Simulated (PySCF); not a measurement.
# Two-photon absorption: 2-ethyl-1-pentene (C=C(CC)CCC, C₇H₁₄)

Geometry:
| atom | x (Å) | y (Å) | z (Å) |
| --- | --- | --- | --- |
| C1 | -0.828 | 2.210 | -0.128 |
| C2 | -0.585 | 0.895 | -0.087 |
| C3 | -1.565 | -0.100 | -0.655 |
| C4 | -2.035 | -1.154 | 0.341 |
| C5 | 0.679 | 0.353 | 0.528 |
| C6 | 1.528 | -0.500 | -0.413 |
| C7 | 2.814 | -0.987 | 0.235 |
| H8 | -1.748 | 2.609 | -0.567 |
| H9 | -0.114 | 2.934 | 0.275 |
| H10 | -2.434 | 0.448 | -1.054 |
| H11 | -1.103 | -0.606 | -1.523 |
| H12 | -1.204 | -1.779 | 0.704 |
| H13 | -2.507 | -0.686 | 1.219 |
| H14 | -2.774 | -1.829 | -0.119 |
| H15 | 1.284 | 1.196 | 0.901 |
| H16 | 0.423 | -0.252 | 1.418 |
| H17 | 1.761 | 0.090 | -1.316 |
| H18 | 0.942 | -1.368 | -0.762 |
| H19 | 3.447 | -0.142 | 0.552 |
| H20 | 2.605 | -1.594 | 1.130 |
| H21 | 3.407 | -1.606 | -0.456 |

Method: TDDFT CAM-B3LYP/aug-cc-pVDZ excited states, vertical, gas phase in PySCF. Geometry: PBE0-D3(BJ)/def2-SVP.

Task: Give the one- and two-photon strengths of the lowest singlets.

Result: δ for parallel linear polarisation; σ at the peak of a Lorentzian of half width 0.1 eV, single beam; Ω is circular over linear.
| state | E (eV) | f | photon λ (nm) | δ (au) | σ (GM) | Ω | main |
| --- | --- | --- | --- | --- | --- | --- | --- |
| S1 | 6.29 | 0.026 | 394 | 80.3 | 1.16 | 1.49 | HOMO→LUMO 0.59, HOMO→LUMO+2 0.28 |
| S2 | 6.59 | 0.206 | 376 | 99.5 | 1.58 | 0.38 | HOMO→LUMO+3 0.36, HOMO→LUMO+1 0.21 |
| S3 | 6.87 | 0.008 | 361 | 165 | 2.86 | 0.47 | HOMO→LUMO+2 0.38, HOMO→LUMO+3 0.22 |
| S4 | 6.90 | 0.015 | 359 | 78.7 | 1.37 | 0.44 | HOMO→LUMO+1 0.41, HOMO→LUMO+4 0.21 |
| S5 | 7.24 | 0.155 | 343 | 42.5 | 0.82 | 1.32 | HOMO→LUMO+3 0.30, HOMO→LUMO+9 0.18 |
| S6 | 7.49 | 0.005 | 331 | 52.5 | 1.08 | 1.03 | HOMO→LUMO+4 0.35, HOMO→LUMO+7 0.29 |

Among these, the strongest one-photon state is S2, the strongest two-photon state S3, with a dipole change of 4.7 D (relaxed, norm of the difference vector).

Timing: the PySCF run behind this (21 atoms in its input) needed 94 s on one thread of Intel Xeon Platinum 8488C. The host was shared, so the time is rough.
